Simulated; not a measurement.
Starting geometry of a relaxation: C2H8GaN (intended: SMILES C[N](C)[GaH2]), torsions set: H5-C1-N2-Ga4 = -60 deg, Ga4-N2-C3-H8 = 120 deg, C1-N2-Ga4-H11 = 60 deg.

```xyz
12

C     -0.2718     0.9799    -0.9355
N      0.1046    -0.3334    -0.4238
C      1.3495    -0.1433     0.3248
Ga    -1.2993    -0.9638     0.7941
H     -1.2193     0.9428    -1.4801
H     -0.3833     1.6838    -0.0764
H      0.5180     1.3432    -1.6413
H      2.1518    -0.7696    -0.0584
H      1.1340    -0.3256     1.4007
H      1.6140     0.9367     0.1706
H     -2.7733    -1.1336     0.1807
H     -0.9252    -2.2170     1.7447
```
Charge 0, spin multiplicity 1.

**Question.** Where does a relaxation with PBE0/def2-TZVP, restricted take it?

**Answer.** After 10 energy evaluations the energy has fallen by 29.7 kcal/mol and the intended bonds are there. The end point (C2v): minimum. The set torsions now read 0, 120, 0°.

Final geometry:
```xyz
12

C     -0.3014     0.9556    -0.9799
N     -0.0509    -0.0449     0.0255
C      1.3177    -0.0560     0.4742
Ga    -1.3291    -1.1762     0.6613
H     -1.3463     0.9342    -1.2959
H     -0.0821     1.9669    -0.6071
H      0.3241     0.7985    -1.8710
H      2.0130    -0.2579    -0.3539
H      1.4700    -0.8245     1.2346
H      1.6081     0.9116     0.9093
H     -2.7579    -1.0128     0.0518
H     -0.8656    -2.1944     1.7511
```

Bonds are judged by distance (1.2 times the sum of covalent radii, 1.32 for bridging hydrogen, 1.5 where pieces are held stiffly; atoms across a flat four-ring of two O, N, S or halogen bridges, and doubly bridged s-block atoms, are not joined).
